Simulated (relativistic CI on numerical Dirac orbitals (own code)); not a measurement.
Pa I: q coefficients and field-shift factors

Method of calculation: Dirac-Coulomb-Breit CI, separate exchange-only KLI orbitals for each configuration, valence Slater integrals scaled by 0.85, P86 correlation energy added to each configuration, derivatives by finite differences, QED left out (own radial code, finite nucleus).

CI space (outside the closed core [Rn] 7s2): 5f2.6d, 5f.6d2, 5f2.7p, 5f3, 6d3, 5f.6d.7p, 5f.6d.8p, 6d.8s2. Levels of other configurations are missing.

With x = (α/α₀)² − 1 an excitation energy changes as ω = ω₀ + qx; K = 2q/ω₀ is the relative enhancement. Terms are leading LS components, so labels can repeat. The field-shift factor is F = δν/δ⟨r²⟩ for the transition from the lowest level.

Lowest level 5f.6d2 4H°_7/2.

| Level | ω₀ (cm⁻¹) | q (cm⁻¹) | F (GHz/fm²) |
| --- | --- | --- | --- |
| 5f.6d2 4I°_9/2 | 704.6 | 3002 | -3.98 |
| 5f2.6d 4K_11/2 | 810.4 | 42930 | -51.1 |
| 5f.6d2 4H°_9/2 | 2553.8 | 1390 | 2.94 |
| 5f2.6d 4G_5/2 | 3061.2 | 40250 | -46.6 |
| 5f2.6d 4I_9/2 | 3075.4 | 42220 | -48.8 |
| 5f.6d2 4I°_11/2 | 3567.2 | 2991 | 1.15 |
| 5f.6d2 4D°_1/2 | 4235.6 | 403.2 | 0.736 |
| 5f2.6d 4H_7/2 | 4241.9 | 40060 | -46.2 |
| 5f2.6d 4K_13/2 | 4375.7 | 44420 | -47.7 |
| 5f2.6d 2H_9/2 | 4404.8 | 43860 | -46.9 |
| 5f.6d2 2G°_7/2 | 4582.6 | 1766 | 3.26 |
| 5f2.6d 2H_11/2 | 4785.3 | 44190 | -47.4 |
| 5f.6d2 4H°_11/2 | 5511.1 | 2379 | 4.55 |

Correlation outside the listed configurations is missing or only estimated: errors of thousands of cm⁻¹ between configurations and terms are usual at this charge. Rates and lifetimes follow the computed energies and can be off by large factors. The fine structure of a lone outer electron comes out too small, for d and f at times inverted, and misplaced configurations move strength between like terms. The computed lowest level isn't the tabulated ground level, which NIST ASD gives as 5f2 6d 7s2 4K11/2.

Which transition from the lowest level has the largest |K|?

5f2.6d 4K_11/2 at 810.4 cm⁻¹, K = 106.
